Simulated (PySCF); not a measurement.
- GIAO PBE0/pcSseg-1 shieldings
- structure optimised with GFN2-xTB
- run in PySCF
- equivalent nuclei averaged, no relativistic terms, no solvent model, a single conformation

References, each an isolated molecule treated in the same way: TMS for 1H (σ = 31.72 ppm), 13C (σ = 186.93 ppm). Shifts are as computed. Against solution values, carbons near 30 ppm lie about +3 ppm off and those near 130 ppm about +5 ppm; carbons on Cl a further +6 ppm. Of 1211 compounds with measured shifts, 218 miss one by over three times the rms of a fit or turn the order of signals round; such compounds aren't used in these exercises. Carbons bonded to Cl come out too deshielded.

**Question.** Order these molecules by the shift of their most shielded carbon, lowest δ first.
A. CO[C@]1(C(=O)Cl)C[C@H](F)C1
B. CN1C=CCC1
C. CO[C@@]1(C(=O)Cl)C[C@@]1(C)F
D. CC(C)(C)C#N

**Answer.** C (16.9 ppm, methyl carbon), D (26.2 ppm, quaternary sp3 carbon α to a nitrile), B (34.6 ppm, allylic sp3 CH2), A (42.9 ppm, sp3 CH2 in a ring).

**Question.** How many 13C and 1H signals does each give (equivalence by symmetry and fast rotation, but not about amide C–N or C=N bonds)? `CC(C)(C)C#N`, `CO[C@]1(C(=O)Cl)C[C@H](F)C1`, `CN1C=CCC1`, `CO[C@@]1(C(=O)Cl)C[C@@]1(C)F`

**Answer.** CC(C)(C)C#N: 3 C, 1 H; CO[C@]1(C(=O)Cl)C[C@H](F)C1: 5 C, 4 H; CN1C=CCC1: 5 C, 5 H; CO[C@@]1(C(=O)Cl)C[C@@]1(C)F: 6 C, 4 H.

Run times: 4 timed runs behind this (PBE0/pcSseg-1 NMR shielding; inputs of 15 to 18 atoms) took 15 s to 2.3 min of wall time each, on one thread of Arm Neoverse V1 (where recorded). Some hosts were shared with other jobs.
